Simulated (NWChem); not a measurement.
```
     SMILES          formula  geometry optimised at
-  --------  ---------------  ---------------------
A  Cl[Si]Cl   SiCl2, singlet          PBE0/def2-SVP
B   Cl[Si]I   SiICl, singlet          PBE0/def2-SVP
C  Cl[Si]Br  SiBrCl, singlet          PBE0/def2-SVP
D   [SiH]Cl   SiHCl, singlet          PBE0/def2-SVP
```

Q: Rank by static isotropic polarisability, lowest first, as NWChem gives it at PBE0/def2-SVPD; def2 core potentials past Kr.

A: D (46.0 bohr³), A (57.7 bohr³), C (66.5 bohr³), B (82.5 bohr³)
